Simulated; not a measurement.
The numbers below are computed, except where a source is named.
Minus the highest occupied eigenvalue as an estimate of the ionisation energy, U20+ to U39+. The LB94 potential has the -1/r tail that LDA and GGA lack but no energy functional. Code: a radial shooting solver on a logarithmic mesh with Libxc functionals. Model: non-relativistic Kohn-Sham, LB94 model potential, spin-polarised, spherical densities, point nucleus; open shells are filled with parallel spins first (spin-orbit coupling, left out, can overturn this in heavy ions); relativity is left out, which matters for an element this heavy.

species	configuration	HOMO	-e(HOMO) (eV)	<r> (bohr)	IE, NIST (eV)	kind
U20+	[Xe] 4f14 5d4	5d up	497.48	0.791	497	theory
U21+	[Xe] 4f14 5d3	5d up	526.39	0.783	525	theory
U22+	[Xe] 4f14 5d2	5d up	555.75	0.774	557	theory
U23+	[Xe] 4f14 5d1	5d up	585.57	0.766	585	theory
U24+	[Xe] 4f14	5p	712.13	0.721	730	theory
U25+	[Kr] 4d10 4f14 5s2 5p5	5p down	744.18	0.714	770	theory
U26+	[Kr] 4d10 4f14 5s2 5p4	5p down	776.73	0.708	800	theory
U27+	[Kr] 4d10 4f14 5s2 5p3	5p up	811.17	0.705	840	theory
U28+	[Kr] 4d10 4f14 5s2 5p2	5p up	844.22	0.699	930	theory
U29+	[Kr] 4d10 4f14 5s2 5p1	5p up	877.74	0.693	970	theory
U30+	[Kr] 4d10 4f14 5s2	5s	967.83	0.674	1070	theory
U31+	[Kr] 4d10 4f14 5s1	5s up	1003.1	0.670	1110	theory
U32+	[Kr] 4d10 4f14	4f	1309.5	0.336	1210	theory
U33+	[Kr] 4d10 4f13	4f down	1372.7	0.332	1290	theory
U34+	[Kr] 4d10 4f12	4f down	1437.0	0.329	1370	theory
U35+	[Kr] 4d10 4f11	4f down	1502.3	0.325	1440	theory
U36+	[Kr] 4d10 4f10	4f down	1568.6	0.322	1520	theory
U37+	[Kr] 4d10 4f9	4f down	1635.9	0.319	1590	theory
U38+	[Kr] 4d10 4f8	4f down	1704.2	0.316	1670	theory
U39+	[Kr] 4d10 4f7	4f up	1786.0	0.312	1750	theory

Reference values: NIST Atomic Spectra Database (exp. = measured, semi-emp. = semi-empirical, theory = theoretical value adopted there). Relativity is left out here, which matters for elements this heavy. Open shells are spherical and high-spin; term and fine-structure splittings are not resolved. For the highly charged ions the gap to NIST does not measure LB94 alone. Relativity, which these runs lack, binds the s electron of U31+ more strongly by about 17 eV (Dirac minus Schroedinger energy of a one-electron ion with the same level; inner penetration adds to it), while NIST minus -e(HOMO) is 106.87 eV. Steps in the NIST column where removal passes from j = l + 1/2 to j = l - 1/2 have no counterpart in these runs.

Time and hardware: 20 timed runs behind this needed 0.16 to 0.24 s of wall time each (median 0.21 s), on one thread (processor not recorded).
